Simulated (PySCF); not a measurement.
Isomers of C2H9FN2Si2.

All values: PBE0/def2-SVPD (PySCF) at GFN2-xTB geometries, gas phase, one conformer each. Core orbitals are frozen in the response; Δα² is half the sum of the squared differences of the principal polarisabilities.

**Question.** Rank by dipole moment, highest first.
A. `[NH2:1][Si@@:2]1([F:3])[CH2:4][CH2:5][NH:6][SiH2:7]1` with H–N1–Si2–F3 39° and 178°, N1–Si2–C4–C5 157°, Si2–C4–C5–N6 -41°, C4–C5–N6–Si7 46°, C5–N6–Si7–Si2 -24°
B. `[CH3:1][N:2]1[CH2:3][Si@@:4]([NH2:5])([F:6])[SiH2:7]1` with C3–Si4–N5–H 94° and -51°
C. `[CH2:1]=[N:2][CH2:3][SiH2:4][NH:5][SiH2:6][F:7]` with C1–N2–C3–Si4 105°, N2–C3–Si4–N5 -66°, C3–Si4–N5–Si6 -66°, Si4–N5–Si6–F7 54°
D. `[CH2:1]=[N:2][NH:3][Si@@H:4]([F:5])[SiH2:6][CH3:7]` with C1–N2–N3–Si4 -172°, N2–N3–Si4–F5 -157°, N3–Si4–Si6–C7 63°
E. `[CH2:1]=[N:2][Si@@H:3]([F:4])[CH2:5][SiH2:6][NH2:7]` with C1–N2–Si3–F4 135°, N2–Si3–C5–Si6 -159°, Si3–C5–Si6–N7 54°, C5–Si6–N7–H 74° and -59°
F. `[NH2:1][Si@@:2]1([CH2:3][F:4])[CH2:5][SiH2:6][NH:7]1` with H–N1–Si2–C3 -179° and -37°, N1–Si2–C3–F4 47°

**Answer.** E (2.82 D), B (2.26 D), A (1.95 D), D (1.79 D), C (1.52 D), F (1.18 D).

**Question.** Rank by mean static polarisability, lowest first.
A. `[CH3:1][N:2]1[CH2:3][Si@H:4]([F:5])[NH:6][SiH2:7]1` with C1–N2–C3–Si4 179°, N2–C3–Si4–F5 127°, C3–Si4–N6–Si7 -4°, Si4–N6–Si7–N2 -2°
B. `[CH3:1][N:2]1[CH2:3][Si@@:4]([NH2:5])([F:6])[SiH2:7]1` with C3–Si4–N5–H 94° and -51°
C. `[NH2:1][Si@@H:2]1[CH2:3][C@@H:4]([F:5])[SiH2:6][NH:7]1` with H–N1–Si2–C3 -60° and 165°, N1–Si2–C3–C4 -143°, Si2–C3–C4–F5 -82°, C3–C4–Si6–N7 -25°, C4–Si6–N7–Si2 4°
D. `[CH2:1]=[N:2][NH:3][Si@@H:4]([F:5])[SiH2:6][CH3:7]` with C1–N2–N3–Si4 -172°, N2–N3–Si4–F5 -157°, N3–Si4–Si6–C7 63°
E. `[NH2:1][Si@@:2]1([CH2:3][F:4])[CH2:5][SiH2:6][NH:7]1` with H–N1–Si2–C3 -179° and -37°, N1–Si2–C3–F4 47°

**Answer.** A (12.62 Å³), C (12.94 Å³), E (13.19 Å³), B (13.58 Å³), D (14.46 Å³).

All values together:

```csv
SMILES,μ (D),HOMO (eV),LUMO (eV),α (Å³),Δα (Å³)
CN1C[Si@@](N)(F)[SiH2]1,2.26,-6.31,-0.23,13.58,3.55
CN1C[Si@H](F)N[SiH2]1,1.66,-6.43,0.18,12.62,2.95
N[Si@@]1(CF)C[SiH2]N1,1.18,-7.18,0.01,13.19,3.60
C=NN[Si@@H](F)[SiH2]C,1.79,-6.86,-0.59,14.46,5.06
N[Si@@]1(F)CCN[SiH2]1,1.95,-6.74,-0.16,13.28,3.06
N[Si@@H]1C[C@H](F)[SiH2]N1,1.39,-7.15,0.27,12.92,2.57
C=NC[SiH2]N[SiH2]F,1.52,-7.19,-0.32,13.29,2.90
N[Si@@H]1C[C@@H](F)[SiH2]N1,2.58,-7.25,0.20,12.94,2.57
C=N[Si@@H](F)C[SiH2]N,2.82,-7.25,-1.20,13.70,6.36
```

Conformers: `[CH3:1][N:2]1[CH2:3][Si@@:4]([NH2:5])([F:6])[SiH2:7]1` with C3–Si4–N5–H 94° and -51°; `[CH3:1][N:2]1[CH2:3][Si@H:4]([F:5])[NH:6][SiH2:7]1` with C1–N2–C3–Si4 179°, N2–C3–Si4–F5 127°, C3–Si4–N6–Si7 -4°, Si4–N6–Si7–N2 -2°; `[NH2:1][Si@@:2]1([CH2:3][F:4])[CH2:5][SiH2:6][NH:7]1` with H–N1–Si2–C3 -179° and -37°, N1–Si2–C3–F4 47°; `[CH2:1]=[N:2][NH:3][Si@@H:4]([F:5])[SiH2:6][CH3:7]` with C1–N2–N3–Si4 -172°, N2–N3–Si4–F5 -157°, N3–Si4–Si6–C7 63°; `[NH2:1][Si@@:2]1([F:3])[CH2:4][CH2:5][NH:6][SiH2:7]1` with H–N1–Si2–F3 39° and 178°, N1–Si2–C4–C5 157°, Si2–C4–C5–N6 -41°, C4–C5–N6–Si7 46°, C5–N6–Si7–Si2 -24°; `[NH2:1][Si@@H:2]1[CH2:3][C@H:4]([F:5])[SiH2:6][NH:7]1` with H–N1–Si2–C3 178° and 38°, N1–Si2–C3–C4 -91°, Si2–C3–C4–F5 79°, C3–C4–Si6–N7 27°, C4–Si6–N7–Si2 -5°; `[CH2:1]=[N:2][CH2:3][SiH2:4][NH:5][SiH2:6][F:7]` with C1–N2–C3–Si4 105°, N2–C3–Si4–N5 -66°, C3–Si4–N5–Si6 -66°, Si4–N5–Si6–F7 54°; `[NH2:1][Si@@H:2]1[CH2:3][C@@H:4]([F:5])[SiH2:6][NH:7]1` with H–N1–Si2–C3 -60° and 165°, N1–Si2–C3–C4 -143°, Si2–C3–C4–F5 -82°, C3–C4–Si6–N7 -25°, C4–Si6–N7–Si2 4°; `[CH2:1]=[N:2][Si@@H:3]([F:4])[CH2:5][SiH2:6][NH2:7]` with C1–N2–Si3–F4 135°, N2–Si3–C5–Si6 -159°, Si3–C5–Si6–N7 54°, C5–Si6–N7–H 74° and -59°.

Cost: 9 timed runs behind this (TDDFT PBE0/def2-SVPD; inputs of 16 atoms) needed 73 to 94 s of wall time each (median 86 s), on one thread of Arm Neoverse N1. The hosts were shared with other jobs.
